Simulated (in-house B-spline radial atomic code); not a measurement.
LDA VWN5 excitations of the francium ion Fr⁷⁺

Method: LDA VWN5. Computed with a B-spline radial code for spherical atoms: linear response of the closed shell [Xe] 4f14 5d10 6s2 with the functional's adiabatic kernel; scalar-relativistic (spin-free one-electron X2C), finite nucleus, no spin-orbit coupling, no double excitations, S, P, D and F terms only; shells from n = 4 respond. Only terms of natural parity with L up to 3 were computed.

Spin-orbit coupling is strong here, so these LS terms don't match observed levels.

Command:
```bash
python run_td.py task.json out
```
Settings (radii: box in bohr, nucleus in fm):
```
Z                        87
electrons                80
configuration            [Xe] 4f14 5d10 6s2
hamiltonian              x2c
method                   lda,vwn
box_radius               12.81
rms_radius               5.6951
intervals                69
```

Run time, properties included: 1.4 s on 1 thread of Intel(R) Xeon(R) 6975P-C (Granite Rapids), on a shared host.

The lowest states, in the order of their Tamm-Dancoff energies; the method's threshold (minus the highest occupied level) is 102.95 eV. Labels give the largest channel, * marks a mixed state, and oscillator strengths are full-response dipole values. Semilocal kernels can invert the small singlet-triplet splittings of Rydberg terms. Energies in eV:

```json
{"state": "6s → 6p 3P", "full response": "19.817", "Tamm-Dancoff": "19.861", "oscillator strength": "-"}
{"state": "6s → 6p 1P", "full response": "23.551", "Tamm-Dancoff": "24.120", "oscillator strength": "1.72"}
{"state": "6s → 5f 3F", "full response": "?", "Tamm-Dancoff": "?", "oscillator strength": "-"}
{"state": "6s → 5f 1F", "full response": "39.67", "Tamm-Dancoff": "39.69", "oscillator strength": "-"}
{"state": "6s → 6d 3D", "full response": "?", "Tamm-Dancoff": "?", "oscillator strength": "-"}
{"state": "6s → 6d 1D", "full response": "45.53", "Tamm-Dancoff": "45.55", "oscillator strength": "-"}
{"state": "6s → 7s 3S", "full response": "51.35", "Tamm-Dancoff": "51.36", "oscillator strength": "-"}
{"state": "6s → 7s 1S", "full response": "52.03", "Tamm-Dancoff": "52.07", "oscillator strength": "-"}
{"state": "5d → 6p 3P", "full response": "55.97", "Tamm-Dancoff": "55.98", "oscillator strength": "-"}
{"state": "5d → 6p 3F", "full response": "56.20", "Tamm-Dancoff": "56.21", "oscillator strength": "-"}
{"state": "5d → 6p 1F", "full response": "56.77", "Tamm-Dancoff": "56.77", "oscillator strength": "-"}
{"state": "5d → 6p 1P", "full response": "57.98", "Tamm-Dancoff": "58.09", "oscillator strength": "1.3"}
{"state": "6s → 7p 3P", "full response": "59.65", "Tamm-Dancoff": "59.65", "oscillator strength": "-"}
{"state": "6s → 7p 1P", "full response": "59.80", "Tamm-Dancoff": "59.84", "oscillator strength": "0.0124"}
{"state": "6s → 6f 1F", "full response": "67.44", "Tamm-Dancoff": "67.44", "oscillator strength": "-"}
{"state": "6s → 6f 3F", "full response": "67.59", "Tamm-Dancoff": "67.59", "oscillator strength": "-"}
{"state": "6s → 7d 3D", "full response": "69.92", "Tamm-Dancoff": "69.92", "oscillator strength": "-"}
{"state": "6s → 7d 1D", "full response": "70.06", "Tamm-Dancoff": "70.07", "oscillator strength": "-"}
{"state": "6s → 8s 3S", "full response": "72.09", "Tamm-Dancoff": "72.09", "oscillator strength": "-"}
{"state": "6s → 8s 1S", "full response": "72.25", "Tamm-Dancoff": "72.25", "oscillator strength": "-"}
{"state": "5d → 5f 3P", "full response": "73.37", "Tamm-Dancoff": "73.40", "oscillator strength": "-"}
{"state": "5d → 5f 3F", "full response": "74.25", "Tamm-Dancoff": "74.27", "oscillator strength": "-"}
```

**Question.** Where does 6s → 5f 3F lie?

**Answer.** At 38.41 eV in full response, 38.43 eV in Tamm-Dancoff.

**Question.** Where does 6s → 6d 3D lie?

**Answer.** At 44.64 eV in full response, 44.66 eV in Tamm-Dancoff.

**Question.** How large is the singlet-triplet splitting of 6s → 6p (P terms) in Tamm-Dancoff?

**Answer.** 4.26 eV, from the unrounded values.

**Question.** What polarisabilities and dispersion coefficient does the method give?

**Answer.** Dipole 3.785 bohr³, quadrupole 5.583 bohr⁵, C6 15.95 hartree·bohr⁶ for two such species.
